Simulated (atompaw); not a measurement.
## Pseudopotential generation for O (Z = 8): PAW (atompaw), PBE, scalar-relativistic.

The input file (atompaw 4.2.0.5):

```
O 8
GGA-PBE scalarrelativistic loggrid 1500 logderivrange -4 5 226
2 2 0 0 0 0
2 1 4
0 0 0
c
v
v
2
2.35 1.95 2.20 1.20
y
0.6
n
y
1.65
n
y
-0.1
y
2.4
n
custom rrkj gramschmidtortho sinc
3 0.5 troulliermartins
2.35
0.60
2.35
2.35
2.35
2.35
PWSCFOUT
UPFDX 0.0125d0 UPFXMIN -7.d0 UPFZMESH 8.d0
END
```

Command:

```bash
atompaw < O.input > O.log
```

Output (summary file):

```
Completed calculations for O (AE)

 Exchange-correlation type: GGA, Perdew-Burke-Ernzerhof

 Radial integration grid is logarithmic
 r0 =   9.4606701E-04 h =   7.5685361E-03   n =      1500 rmax =   8.0000000E+01

 Scalar relativistic calculation

 AEatom converged in  28 iterations
   nz     =   8.00
   delta  =       2.962202216006E-17

 All Electron Orbital energies:
  n  l      occupancy      energy
  1  0      2.0000000E+00 -3.7829545E+01
  2  0      2.0000000E+00 -1.7611442E+00
  2  1      4.0000000E+00 -6.6373865E-01

 Total energy
   Total                    :     -150.00366852631441

 ---
 Completed calculations for O (SC)

 Exchange-correlation type: GGA, Perdew-Burke-Ernzerhof

 Radial integration grid is logarithmic
 r0 =   9.4606701E-04 h =   7.5685361E-03   n =      1500 rmax =   8.0000000E+01

 Scalar relativistic calculation

 SCatom converged in   1 iterations
   nz     =   8.00
   delta  =       8.520253247151E-18

 Valence Electron Orbital energies:
  n  l      occupancy      energy
   2  0      2.0000000E+00 -1.7611442E+00
   2  1      4.0000000E+00 -6.6373865E-01

 Total energy
   Total                    :     -150.00366852752822
   Valence                  :      -41.15661530367223

 PAW parameters:
       lmax =            2
         rc =    2.3506649625613973
        irc =         1034
   rc_shape =    1.9600563335663101
    rc_vloc =    2.2125038548566240
    rc_core =    1.2071788000752761
   Vloc: Norm-conserving Troullier-Martins with l= 3;e=   5.0000E-01
   Projector type: RRKJ pseudization + Gram-Schmidt ortho.
   Sinc^2 compensation charge shape zeroed at   1.9601E+00

 Number of basis functions     6
 No.   n  nodes  l      Energy         Cp coeff         Occ
  1    2    1    0   -0.1761144E+01  0.1000000E+01  0.2000000E+01
  2  999    2    0    0.6000000E+00  0.9562237E+00  0.0000000E+00
  3    2    0    1   -0.6637386E+00  0.1000000E+01  0.4000000E+01
  4  999    1    1    0.1650000E+01 -0.3004342E-01  0.0000000E+00
  5  999    0    2   -0.1000000E+00  0.1000000E+01  0.0000000E+00
  6  999    1    2    0.2400000E+01 -0.9100818E+00  0.0000000E+00

 Eigenvalues of overlap operator (in the basis of projectors):
    1        5.67970588E-01
    2        8.98967575E-01
    3        2.41196926E+00
    4        2.84032151E+01
    5        9.08684045E+01
    6        3.43319196E+02

 Orbital leakage outside PAW augmentation regions
   orb  is_core?  %out_of_sphere
   1 0    T           0.00
   2 0    F           2.96
   2 1    F           8.27

 Summary of PAW energies
   Total valence energy     :    -41.15661739553609
   Smooth energy            :      3.13930495327595
   One center               :    -44.29592234881203
   Smooth kinetic           :      5.22838270851972
   Vloc energy              :     -0.80738753527109
   Smooth exch-corr         :     -2.28812240405964
   One-center xc            :    -14.26202638636375
```

The run took about 1.1 s on one core of a shared server CPU.
